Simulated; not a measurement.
The numbers below are computed, except where a source is named.
The chlorine ion Cl3+, configuration [Ne] 3s2 3p2. Level of theory: Dirac Kohn-Sham, LDA (Slater exchange, VWN5 correlation), spin-unpolarised, spherical densities, finite nucleus; open shells fill j = l - 1/2 first; Fermi nuclear charge, rms radius 3.3654 fm (a radial shooting solver on a logarithmic mesh with Libxc functionals).

Unscreened Slater integrals over Kohn-Sham orbitals (hartree). Large and small components are both included. Empty in this configuration: 3p3/2.

F0(3p1/2,3p1/2): 0.59629
F0(3p1/2,3s1/2): 0.61897
G1(3p1/2,3s1/2): 0.41380
F0(3p1/2,2p3/2): 0.80708
G2(3p1/2,2p3/2): 0.062542
F0(3p1/2,2p1/2): 0.80765
G0(3p1/2,2p1/2): 0.062316
F0(3p1/2,3p3/2): 0.59523
G2(3p1/2,3p3/2): 0.30283
F0(3s1/2,3s1/2): 0.64474
F0(3s1/2,2p3/2): 0.85433
G1(3s1/2,2p3/2): 0.069456
F0(3s1/2,2p1/2): 0.85487
G1(3s1/2,2p1/2): 0.069442
F0(3s1/2,3p3/2): 0.61777
G1(3s1/2,3p3/2): 0.41282
F0(2p3/2,2p3/2): 2.2533
F2(2p3/2,2p3/2): 1.0453
F0(2p3/2,2p1/2): 2.2599
G2(2p3/2,2p1/2): 1.0458
F0(2p3/2,3p3/2): 0.80448
F2(2p3/2,3p3/2): 0.15090
G0(2p3/2,3p3/2): 0.061992
G2(2p3/2,3p3/2): 0.062556
F0(2p1/2,2p1/2): 2.2665
F0(2p1/2,3p3/2): 0.80504
G2(2p1/2,3p3/2): 0.062470
F0(3p3/2,3p3/2): 0.59417
F2(3p3/2,3p3/2): 0.30238

Timing: the run behind this took 0.08 s of wall time on one thread (processor not recorded).
